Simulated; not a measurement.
All-electron atom: Sn IV in [Kr] 4d10 5d1 (not the ground configuration). All-electron calculation, Dirac Kohn-Sham, LDA (Slater exchange, Perdew-Wang correlation), spin-unpolarised, spherical densities, finite nucleus; open shells fill j = l - 1/2 first; Fermi nuclear charge, rms radius 4.6519 fm. Program: a radial shooting solver on a logarithmic mesh with Libxc functionals.

Spin-orbit splittings of the eigenvalues, e(l+1/2) - e(l-1/2), with zeta = 2 splitting/(2l+1) and mean radii in bohr:

shell  occ.  splitting (eV)  zeta (eV)  <r> j=l-1/2  <r> j=l+1/2
2p        6           230.3      153.5       0.1058       0.1112
3p        6           42.05      28.03       0.3303       0.3415
3d       10           8.689      3.476       0.3127       0.3163
4p        6           7.675      5.117       0.8636       0.8933
4d       10           1.081     0.4326        1.068        1.081
4f        0        0.005371   0.001535        3.609        3.613
5p        0          0.9578     0.6385        2.377        2.448
5d        1          0.1095    0.04380        3.363        3.386
6d        0         0.04591    0.01836        6.373        6.405

The calculation behind this took 0.18 s of wall time on one thread of Arm Neoverse N1. The host was shared with other jobs.
